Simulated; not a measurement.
No XCIX, 4 electrons, occupied as [He] 2s2 (the NIST ground configuration). All-electron calculation, Dirac Kohn-Sham, PBE, spin-unpolarised, spherical densities, finite nucleus; Fermi nuclear charge, rms radius 5.9 fm (estimated from 0.836 A^(1/3) + 0.57 fm). Program: a radial shooting solver on a logarithmic mesh with Libxc functionals.

Radial electron density D(r) = 4 pi r^2 rho(r):

| r (bohr) | D(r) (e/bohr) |
|---|---|
| 0.0005925 | 20.33 |
| 0.0006522 | 22.93 |
| 0.0007122 | 25.57 |
| 0.000784 | 28.74 |
| 0.000863 | 32.24 |
| 0.0009424 | 35.76 |
| 0.001037 | 39.96 |
| 0.001133 | 44.14 |
| 0.001247 | 49.10 |
| 0.001362 | 54.00 |
| 0.001499 | 59.74 |
| 0.00165 | 65.89 |
| 0.001802 | 71.86 |
| 0.001983 | 78.72 |
| 0.002165 | 85.27 |
| 0.002384 | 92.65 |
| 0.002624 | 100.2 |
| 0.002865 | 107.1 |
| 0.003154 | 114.6 |
| 0.003444 | 121.3 |
| 0.003791 | 128.1 |
| 0.004173 | 134.2 |
| 0.004557 | 139.1 |
| 0.005016 | 143.4 |
| 0.005477 | 146.0 |
| 0.006029 | 147.4 |
| 0.006584 | 147.1 |
| 0.007247 | 144.9 |
| 0.007978 | 140.7 |
| 0.008711 | 135.0 |
| 0.009589 | 126.9 |
| 0.01047 | 118.0 |
| 0.01153 | 107.1 |
| 0.01269 | 95.28 |
| 0.01385 | 84.29 |
| 0.01525 | 72.73 |
| 0.01665 | 63.11 |
| 0.01833 | 54.23 |
| 0.02002 | 47.97 |
| 0.02204 | 43.43 |
| 0.02426 | 41.22 |
| 0.02649 | 40.97 |
| 0.02916 | 42.05 |
| 0.03184 | 43.60 |
| 0.03505 | 45.07 |
| 0.03858 | 45.51 |
| 0.04212 | 44.50 |
| 0.04637 | 41.59 |
| 0.05063 | 37.36 |
| 0.05574 | 31.47 |
| 0.06135 | 24.90 |
| 0.067 | 18.94 |
| 0.07375 | 13.10 |
| 0.08053 | 8.714 |
| 0.08864 | 5.148 |
| 0.0968 | 2.928 |
| 0.1066 | 1.436 |
| 0.1173 | 0.6307 |
| 0.1281 | 0.2669 |
| 0.141 | 0.09206 |
| 0.154 | 0.03059 |
| 0.1695 | 0.007912 |

D(r) has 2 maxima, at r = 0.00618, 0.0380 bohr, and minima at 0.0257 bohr, inside which lie 2.16 electrons.

The calculation behind this took 0.03 s of wall time on one thread (processor not recorded).
